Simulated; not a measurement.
Relaxation of SnH3(NH2) (start shape: square planar, trans H/H, H/N). Method: PBE-D3(BJ)/def2-TZVP with def2 ECPs, restricted as run.

Input:
```yaml
crystal:
  periodic: [false, false, false]
  atoms:
    - { symbol: Sn, position_ang: [0.0, 0.851, 0.0] }
    - { symbol: H, position_ang: [1.795, 0.851, 0.0] }
    - { symbol: H, position_ang: [0.0, 2.646, 0.0] }
    - { symbol: H, position_ang: [-1.795, 0.851, 0.0] }
    - { symbol: N, position_ang: [0.0, -1.3663, 0.0] }
    - { symbol: H, position_ang: [0.0, -1.9164, 0.8471] }
    - { symbol: H, position_ang: [0.0, -1.9164, -0.8471] }
basis:
  gaussian: { orbitals: def2-TZVP }
hamiltonian:
  xc: pbe
  dispersion: d3bj
magnetization:
  spin_polarized: false
relax:
  f_tol: 0.004
  max_steps: 150
  escape_saddle: false
```

Output:

```
[...]
integrals: 0.03 GiB planned
763 factors; their error is unknown
mean field: 0.27 GiB planned
mean field evaluation 1: about -7385.2934 eV, gradient 7.9e1 eV
mean field evaluation 2: about -7294.4526 eV, gradient 1.5e2 eV
mean field evaluation 4: about -7396.9120 eV, gradient 1.8e1 eV
mean field evaluation 8: about -7397.5933 eV, gradient 9.9e-1 eV
mean field evaluation 16: about -7397.5876 eV, gradient 1.5e-4 eV
mean field evaluation 32: about -7392.6104 eV, gradient 1.2e-1 eV
mean field -7397.58761539 eV, -271.8563306007 hartree, gradient 4.5e-6 eV, S^2 0.000000; 7 other end points of the search recorded, 0 dependent functions left out
the calculation of the forces begins
reference -7397.58766487 eV, -271.8563324190 hartree; 17, 17 occupied and 94, 94 virtual orbitals, 763 factors
relax step   1: F+E_penalty+E_count = -7397.68330237 eV  Δ(F+E_penalty+E_count) = +0.000e0 eV  max|allowed force component| = 1.541e0 eV/Å  Δτ_max = 0.0000 Å  (179 SCF iters, accepted)
these checks for a lower state are left out or cut short: starts, cluster_reference, orbital_swaps, neighbouring_geometries, increment
integrals: 0.03 GiB planned
763 factors; their error is unknown
mean field: 0.27 GiB planned
mean field evaluation 64: about -7397.5407 eV, gradient 1.0e1 eV
mean field -7397.58841248 eV, -271.8563598930 hartree, gradient 2.1e-5 eV, S^2 0.000000; 0 other end points of the search recorded, 0 dependent functions left out
the calculation of the forces begins
reference -7397.58845938 eV, -271.8563616167 hartree; 17, 17 occupied and 94, 94 virtual orbitals, 763 factors
relax step   2: F+E_penalty+E_count = -7397.68688445 eV  Δ(F+E_penalty+E_count) = -3.582e-3 eV  max|allowed force component| = 4.339e-1 eV/Å  Δτ_max = 0.1948 Å  (31 SCF iters, accepted)
these checks for a lower state are left out or cut short: starts, cluster_reference, orbital_swaps, neighbouring_geometries, increment
integrals: 0.03 GiB planned
763 factors; their error is unknown
mean field: 0.27 GiB planned
mean field -7397.66761745 eV, -271.8592706219 hartree, gradient 2.1e-5 eV, S^2 0.000000; 0 other end points of the search recorded, 0 dependent functions left out
the calculation of the forces begins
reference -7397.66766592 eV, -271.8592724033 hartree; 17, 17 occupied and 94, 94 virtual orbitals, 763 factors
relax step   3: F+E_penalty+E_count = -7397.76484436 eV  Δ(F+E_penalty+E_count) = -7.796e-2 eV  max|allowed force component| = 3.451e-1 eV/Å  Δτ_max = 0.1141 Å  (32 SCF iters, accepted)
these checks for a lower state are left out or cut short: starts, cluster_reference, orbital_swaps, neighbouring_geometries, increment
integrals: 0.03 GiB planned
763 factors; their error is unknown
mean field: 0.27 GiB planned
mean field -7397.67002101 eV, -271.8593589514 hartree, gradient 2.1e-5 eV, S^2 0.000000; 0 other end points of the search recorded, 0 dependent functions left out
the calculation of the forces begins
reference -7397.67006949 eV, -271.8593607327 hartree; 17, 17 occupied and 94, 94 virtual orbitals, 763 factors
relax step   4: F+E_penalty+E_count = -7397.76717219 eV  Δ(F+E_penalty+E_count) = -2.328e-3 eV  max|allowed force component| = 2.126e-1 eV/Å  Δτ_max = 0.0134 Å  (33 SCF iters, accepted)
these checks for a lower state are left out or cut short: starts, cluster_reference, orbital_swaps, neighbouring_geometries, increment
integrals: 0.03 GiB planned
763 factors; their error is unknown
mean field: 0.27 GiB planned
mean field -7397.67171615 eV, -271.8594212463 hartree, gradient 2.1e-5 eV, S^2 0.000000; 0 other end points of the search recorded, 0 dependent functions left out
the calculation of the forces begins
reference -7397.67176480 eV, -271.8594230345 hartree; 17, 17 occupied and 94, 94 virtual orbitals, 763 factors
relax step   5: F+E_penalty+E_count = -7397.76888190 eV  Δ(F+E_penalty+E_count) = -1.710e-3 eV  max|allowed force component| = 4.672e-2 eV/Å  Δτ_max = 0.0099 Å  (33 SCF iters, accepted)
these checks for a lower state are left out or cut short: starts, cluster_reference, orbital_swaps, neighbouring_geometries, increment
integrals: 0.03 GiB planned
763 factors; their error is unknown
mean field: 0.27 GiB planned
mean field evaluation 96: about -7397.6833 eV, gradient 3.6e-1 eV
mean field -7397.67176520 eV, -271.8594230492 hartree, gradient 2.1e-5 eV, S^2 0.000000; 0 other end points of the search recorded, 0 dependent functions left out
the calculation of the forces begins
reference -7397.67181387 eV, -271.8594248376 hartree; 17, 17 occupied and 94, 94 virtual orbitals, 763 factors
relax step   6: F+E_penalty+E_count = -7397.76894811 eV  Δ(F+E_penalty+E_count) = -6.621e-5 eV  max|allowed force component| = 9.706e-3 eV/Å  Δτ_max = 0.0023 Å  (33 SCF iters, accepted)
these checks for a lower state are left out or cut short: starts, cluster_reference, orbital_swaps, neighbouring_geometries, increment
integrals: 0.03 GiB planned
763 factors; their error is unknown
mean field: 0.27 GiB planned
mean field -7397.67176886 eV, -271.8594231835 hartree, gradient 2.1e-5 eV, S^2 0.000000; 0 other end points of the search recorded, 0 dependent functions left out
the calculation of the forces begins
reference -7397.67181752 eV, -271.8594249717 hartree; 17, 17 occupied and 94, 94 virtual orbitals, 763 factors
relax step   7: F+E_penalty+E_count = -7397.76895507 eV  Δ(F+E_penalty+E_count) = -6.962e-6 eV  max|allowed force component| = 7.431e-4 eV/Å  Δτ_max = 0.0011 Å  (33 SCF iters, accepted)
integrals: 0.03 GiB planned
763 factors; their error is unknown
mean field: 0.27 GiB planned
mean field evaluation 128: about -7397.6718 eV, gradient 2.2e-4 eV
mean field evaluation 160: about -7390.7929 eV, gradient 5.2e0 eV
mean field -7397.67176886 eV, -271.8594231834 hartree, gradient 4.5e-5 eV, S^2 0.000000; 8 other end points of the search recorded, 0 dependent functions left out
the calculation of the forces begins
reference -7397.67181752 eV, -271.8594249717 hartree; 17, 17 occupied and 94, 94 virtual orbitals, 763 factors
Total energy: -7397.76900374 eV, -271.8629964994 hartree
Atom 0 at     0.000000     0.812509     0.000000 Å, force     0.000000     0.000579     0.000000 eV/Å
Atom 1 at     1.778500     0.787107    -0.000000 Å, force     0.000743    -0.000080    -0.000000 eV/Å
Atom 2 at     0.000000     2.644263    -0.000000 Å, force     0.000000    -0.000059     0.000000 eV/Å
Atom 3 at    -1.778500     0.787107     0.000000 Å, force    -0.000743    -0.000080    -0.000000 eV/Å
Atom 4 at     0.000000    -1.293640    -0.000000 Å, force    -0.000000    -0.000042     0.000000 eV/Å
Atom 5 at    -0.000000    -1.868723     0.838813 Å, force    -0.000000    -0.000159     0.000055 eV/Å
Atom 6 at    -0.000000    -1.868723    -0.838813 Å, force     0.000000    -0.000159    -0.000055 eV/Å
Dipole moment:    -0.000000    -0.051380    -0.000000 e Å
```

Vibrations at the relaxed geometry, end of the output:

```
WARN: phonons: modes at or below zero, which the zero-point energy, F, S and C_V leave out: 3, the lowest at -1625.79 cm⁻¹ …
Total energy: -7397.76900374 eV, -271.8629964994 hartree
Atom 0 at     0.000000     0.812509     0.000000 Å, force     0.000000     0.000578     0.000000 eV/Å
Atom 1 at     1.778500     0.787107     0.000000 Å, force     0.000743    -0.000080    -0.000000 eV/Å
Atom 2 at     0.000000     2.644263     0.000000 Å, force     0.000000    -0.000059     0.000000 eV/Å
Atom 3 at    -1.778500     0.787107     0.000000 Å, force    -0.000743    -0.000080    -0.000000 eV/Å
Atom 4 at     0.000000    -1.293640     0.000000 Å, force    -0.000000    -0.000042     0.000000 eV/Å
Atom 5 at     0.000000    -1.868723     0.838813 Å, force    -0.000000    -0.000158     0.000054 eV/Å
Atom 6 at     0.000000    -1.868723    -0.838813 Å, force     0.000000    -0.000158    -0.000054 eV/Å
Dipole moment:    -0.000000    -0.051379    -0.000000 e Å
Vibrations: -1625.79 -1340.39 -643.27 447.28 478.53 507.70 641.65 840.77 958.22 1415.49 1481.22 1650.97 1652.54 3455.28 3570.11 cm⁻¹, zero-point energy 1.060050 eV
```

Outcome: the intended bonds are there, in a shape that is square planar, trans H/H, H/N; saddle of order 3, 1626i, 1340i, 643i cm⁻¹. The symmetry of the start probably held the run here. Following the imaginary modes down leads 309.7 kJ/mol lower, to a minimum (same bonds, tetrahedral; Cs). Bonds are judged by distance (1.2 times the sum of covalent radii, 1.32 for bridging hydrogen, 1.5 where pieces are held stiffly; atoms across a flat four-ring of two O, N, S or halogen bridges, and doubly bridged s-block atoms, are not joined).
